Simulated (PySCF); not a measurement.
**A survey of 17O NMR shifts**

All values are calculated (PySCF): GFN2-xTB geometry, σ from GIAO-PBE0/pcSseg-1. Single conformer, equivalent nuclei averaged, relativity neglected, no solvent.

Shieldings were converted by a linear fit to measured shifts: 17O: δ = 266.70 − 0.911σ (rms 10.7 ppm, 155 shifts, 12.2 ppm with the 3 outliers that the fit left out vs liquid water, solution or neat liquid). A few per cent of atoms miss by over 2 rms, more outside the fitted compound classes.

(1) Give the 17O shifts of `CO[Si@@H](S)CC=O`, `CP(C)(=O)c1ccoc1`, `CO/C=P\n1cccc1`, `C=C1[SiH2]O[Si@](C)(Cl)[SiH2]1`.

(2) Match the shifts 113.7, 76.9, 40.9 ppm to `CO/C(F)=C\F`, `CO/C=P\n1cccc1`, `COc1pcncc1C`.

Answers

(1) 
```
                                                   compound                                  environment  δ (ppm)
           [CH3:1][O:2][Si@@H:3]([SH:4])[CH2:5][CH:6]=[O:7]                          O7: aldehyde oxygen    592.8
           [CH3:1][O:2][Si@@H:3]([SH:4])[CH2:5][CH:6]=[O:7]                   O2: oxygen bonded to C, Si    -26.9
[CH3:1][P:2]([CH3:3])(=[O:4])[c:5]1[cH:6][cH:7][o:8][cH:9]1                     O8: aromatic ring oxygen    243.6
[CH3:1][P:2]([CH3:3])(=[O:4])[c:5]1[cH:6][cH:7][o:8][cH:9]1                               O4: P=O oxygen     44.5
                                             CO/C=P\n1cccc1                                 ether oxygen     76.9
                             C=C1[SiH2]O[Si@](C)(Cl)[SiH2]1  oxygen bonded to 2 Si, in a 5-membered ring     49.7
```

(2) 113.7: COc1pcncc1C (ether oxygen); 76.9: CO/C=P\n1cccc1 (ether oxygen); 40.9: CO/C(F)=C\F (ether oxygen).

Run times: 7 timed runs behind this (PBE0/pcSseg-1 NMR shielding; inputs of 10 to 18 atoms) took 9.6 to 86 s of wall time each (median 58 s), on one thread of various Arm Neoverse and Intel Xeon processors (where recorded). Some hosts were shared, so the times are rough.
